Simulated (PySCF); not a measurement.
CH₄NO (SMILES NC=[OH+]), charge +1, singlet, at the geometry optimised at the base level. Base run: B3LYP/3-21G, frequencies run with PySCF.

Input for PySCF:
```python
from pyscf import gto, scf, dft
from pyscf.hessian import thermo

mol = gto.M(
    atom='''
N     1.121681    0.226529    0.053020
C    -0.002213   -0.431606   -0.014515
O    -1.214216    0.061763   -0.047135
H     1.185251    1.247853    0.089731
H     2.011976   -0.278334    0.072221
H     0.018758   -1.514057   -0.049842
H    -1.340745    1.054368   -0.019087
''',
    basis='3-21g',
    charge=1,
    spin=0,
    verbose=3,
)

mf = dft.RKS(mol)
mf.xc = 'b3lyp'
mf.kernel()
hess = mf.Hessian().kernel()
freq = thermo.harmonic_analysis(mf.mol, hess)
print('frequencies / cm-1', freq['freq_wavenumber'].round(1))
th = thermo.thermo(mf, freq['freq_au'], 298.15, 101325)
thermo.dump_thermo(mf.mol, th)
```

The base run was repeated with changes; each row names its change, and settings that it needs were set with it.

```tsv
change	lowest frequency (cm⁻¹, imaginary negative)	highest frequency (cm⁻¹)	ZPE (kcal/mol)	G - E (kcal/mol)	S (cal/mol/K)	symmetry number
base	557	3527	37.06	21.74	60.6	1
geometry = optimised, then displaced by 0.05 Å	580	3658	36.14	20.87	60.1	1
temperature (K) = 100	557	3527	37.06	32.83	50.3	1
basis, same geometry = STO-3G	[?]	[?]	[?]	[?]	[?]	1
isotope = D at atom 4	[?]	[?]	[?]	-	-	-
grids.level = 1	558	3527	37.06	21.75	60.6	1
pressure (Pa) = 1000	557	3527	37.06	19.00	69.8	1
grids.level = 5	557	3527	37.06	21.74	60.6	1
temperature (K) = 400	557	3527	37.06	15.36	64.7	1
```

**Question.** Complete the blanks.

**Answer.** 
- basis, same geometry = STO-3G, lowest frequency (cm⁻¹, imaginary negative): 181
- basis, same geometry = STO-3G, highest frequency (cm⁻¹): 4094
- basis, same geometry = STO-3G, ZPE (kcal/mol): 37.84
- basis, same geometry = STO-3G, G - E (kcal/mol): 22.04
- basis, same geometry = STO-3G, S (cal/mol/K): 64.4
- isotope = D at atom 4, lowest frequency (cm⁻¹, imaginary negative): 514
- isotope = D at atom 4, highest frequency (cm⁻¹): 3489
- isotope = D at atom 4, ZPE (kcal/mol): 34.94

Harmonic values, unscaled, for an ideal gas; the base geometry was optimised at the base level, and rows that don't name a geometry use it.
